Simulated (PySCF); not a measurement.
**Structure from 2D NMR**

Compound of formula C9H11F. Correlations simulated from computed shifts and the bond graph:

HSQC (one-bond C–H):
| δH | δC |
| --- | --- |
| 6.66 | 146.3 |
| 6.27 | 127.5 |
| 5.74 | 129.1 |
| 5.60 | 119.2 |
| 5.48 | 119.2 |
| 5.25 | 87.2 |
| 2.39 | 26.3 |
| 2.34 | 25.2 |

COSY cross peaks (H two or three bonds apart, from the bond graph; peaks can be absent where the dihedral angle is near 90°):
| δH | δH |
| --- | --- |
| 6.66 | 5.60 |
| 6.66 | 5.48 |
| 6.27 | 2.39 |
| 5.60 | 5.48 |
| 2.39 | 2.34 |

HMBC (two and three bonds, from the bond graph):
| δH | δC |
| --- | --- |
| 6.66 | 143.9, 129.1, 119.2, 25.2 |
| 6.27 | 140.8, 129.1, 87.2, 26.3, 25.2 |
| 5.74 | 146.3, 143.9, 140.8, 127.5, 87.2, 25.2 |
| 5.60 | 146.3, 143.9 |
| 5.48 | 146.3, 143.9 |
| 5.25 | 140.8, 129.1, 127.5 |
| 2.39 | 143.9, 140.8, 127.5, 25.2 |
| 2.34 | 146.3, 143.9, 129.1, 127.5, 26.3 |

Carbons without hydrogens: δ 143.9, 140.8.

PySCF calculation with σ from GIAO-PBE0/pcSseg-1 and structure optimised with GFN2-xTB; non-relativistic Hamiltonian, averaged over atoms made equivalent by symmetry, fast rotation or ring inversion, in vacuum, one conformer.

Referencing at the same level of theory: TMS for ¹H (σref 31.72), ¹³C (σref 186.93).

Exchangeable hydrogens are left out of these lists.

**Question.** Assemble the structure.

**Answer.** `C1C(C=C)=CC(CF)=CC1`.

Structure with atom numbers: `[CH2:1]=[CH:2][C:3]1=[CH:4][C:5]([CH2:6][F:7])=[CH:8][CH2:9][CH2:10]1` (H(Xn): hydrogen on atom n). Ha(C1) is cis to C3; Hb(C1) is trans to C3.

δC 146.3 is C2, an alkene CH (δH 6.66). δC 143.9 is C3, a fully substituted alkene carbon. δC 140.8 is C5, a fully substituted alkene carbon. δC 129.1 is C4, an alkene CH (δH 5.74). δC 127.5 is C8, an alkene CH (δH 6.27). δC 119.2 is C1, a terminal =CH2 carbon (δH 5.60, 5.48). δC 87.2 is C6, an allylic sp3 CH2 bonded to F (δH 5.25). δC 26.3 is C9, an allylic sp3 CH2 (δH 2.39). δC 25.2 is C10, an allylic sp3 CH2 (δH 2.34). HMBC from δH 6.66 reaches the proton-free carbon C3. HMBC from δH 6.27 reaches the proton-free carbon C5. HMBC from δH 5.74 reaches the proton-free carbons C3, C5. HMBC from δH 5.60 reaches the proton-free carbon C3. COSY links 6.66–5.60, 6.66–5.48, 6.27–2.39, 5.60–5.48, 2.39–2.34.

This is the structure that produced the data.

Shifts are as computed. Against solution values, carbons near 30 ppm lie about +3 ppm off and those near 130 ppm about +5 ppm. Of 1309 compounds with measured shifts, 239 miss one by over three times the rms of a fit or turn the order of signals round; such compounds aren't used in these exercises.

The PBE0/pcSseg-1 NMR shielding run behind this (21 atoms in its input) took 1.7 min (wall time) on one thread of Arm Neoverse N1, with a peak memory of 1.1 GiB. The host was shared with other jobs.
